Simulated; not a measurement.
Results of a calculation; reference values are marked as such.
Hg3+, 77 electrons, occupied as [Xe] 4f14 5d9. Level of theory: scalar-relativistic Kohn-Sham, r2SCAN, spin-unpolarised, spherical densities, finite nucleus; meta-GGA in the generalised Kohn-Sham scheme; Fermi nuclear charge, rms radius 5.4648 fm (a radial shooting solver on a logarithmic mesh with Libxc functionals).

Local quantities along the radius. ELF = 1/(1 + alpha^2) is the electron localisation function; alpha = (tau - tau_W)/tau_unif compares the Pauli kinetic energy density with that of the uniform gas. tau is taken from the large components.

```
   r/bohr * ELF (the largest magnitude, 1, reaches the edge; | marks zero)
0.0007259 |                                                      *
0.0009604 |                                                      *
 0.001271 |                                                      *
 0.001695 |                                                      *
 0.002243 |                                                      *
 0.002967 |                                                      *
 0.003926 |                                                      *
 0.005236 |                                                      *
 0.006928 |                                                     *
 0.009167 |                                                    *
  0.01223 |                                               *
  0.01618 |                                *
   0.0214 |                   *
  0.02855 |                    *
  0.03777 |                                 *
  0.04998 |                                        *
  0.06613 |                                *
   0.0882 |                  *
   0.1167 |                            *
   0.1544 |                                      *
   0.2059 |                         *
   0.2725 |                 *
   0.3605 |                                    *
   0.4809 |                                   *
   0.6363 |                  *
   0.8419 |                        *
    1.114 |                                    *
    1.486 |                             *
    1.966 |             *
    2.601 |  *
    3.469 *
     4.59 *
```

On this mesh the ELF has minima near r = 0.025, 0.088, 0.24, 0.73 bohr, which separate the shells, and maxima near 0.050 (0.74), 0.15 (0.72), 0.42 (0.72), 1.1 (0.68).

Cost: the run behind this took 0.17 s on one thread (processor not recorded).
